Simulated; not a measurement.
Q: Coulomb parameter of the 5f shell of the einsteinium ion Es+ in the model configuration [Rn] 5f10.5 7s1.5, as a second difference U = [E(n + 0.5) + E(n - 0.5) - 2 E(n)] / (0.5)^2 with all orbitals relaxed. "Bare": the charge of the atom changes with n. "Screened": the 7s shell takes up the change at fixed total charge, which measures U(5f,5f) + U(7s,7s) - 2 U(5f,7s). Calculated with a radial shooting solver on a logarithmic mesh with Libxc functionals: Dirac Kohn-Sham, PBEsol, spin-unpolarised, spherical densities, finite nucleus; open shells are shared between the two j in proportion to 2j + 1; Fermi nuclear charge, rms radius 5.85 fm (estimated from 0.836 A^(1/3) + 0.57 fm). Estimate both.

A: U(bare) = 13.084 eV, U(screened by 7s) = 4.163 eV.

Cost: 5 timed runs behind this needed 0.27 to 0.29 s of wall time each (median 0.27 s), on one thread (processor not recorded).
